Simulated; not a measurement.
`[AlH2][NH][AlH2]` + `CCO` → `CC[O][AlH2]` + `[NH2][AlH2]`  (ligand exchange at the Al–N bond)

Program: an electronic-structure code. Geometries: PBE0-D4/def2-TZVP. ΔE: electronic, gas phase. CBS: MP2 limit from def2 TZ/QZ plus the TZ coupled-cluster correction, frozen cores. This one scheme is used for every species. DFT in def2-TZVPP. One conformer a species, not always the lowest.

(1) Is it downhill or uphill in electronic energy at CCSD(T)/CBS, and by how much? (An estimate is asked.)

(2) What do these levels give: PBE-QIDH, revPBE, RPA@PBE/def2-TZVPP, MP2/def2-SVP, HF/def2-TZVPP, SCS-MP2/def2-TZVPP? (An estimate is asked.)

Largest T1 diagnostic among the species: 0.012.

## Answers

(1) The program gave: Downhill: ΔE = -40.2 kJ/mol.

(2) The program gave: PBE-QIDH -38.7, revPBE -39.1, RPA@PBE/def2-TZVPP -38.2, MP2/def2-SVP -40.7, HF/def2-TZVPP -45.0, SCS-MP2/def2-TZVPP -41.3 kJ/mol.

Leaving LDA and LC-ωPBE aside and taking each functional with its dispersion term where it has one, the values, not all of them listed here, spread over 9.1 kJ/mol, from CAM-B3LYP-D4 to HSE06-D4. In def2-TZVPP, CCSD(T) changes the Hartree–Fock value by +5.9 kJ/mol (the triples alone add +1.2 kJ/mol) and MP2 changes it by +4.8 kJ/mol.

Wall times of runs on species here (6 to 11 atoms): CCSD(T)/def2-SVP single point (4 runs), 0.87 to 6 s each; PBE0-D4/def2-TZVP vibrational analysis (4 runs), 46 s to 3.3 min each. They ran on 2 threads of Intel Xeon at 2.8 GHz (where recorded). Some hosts were shared, and the program was a development build.
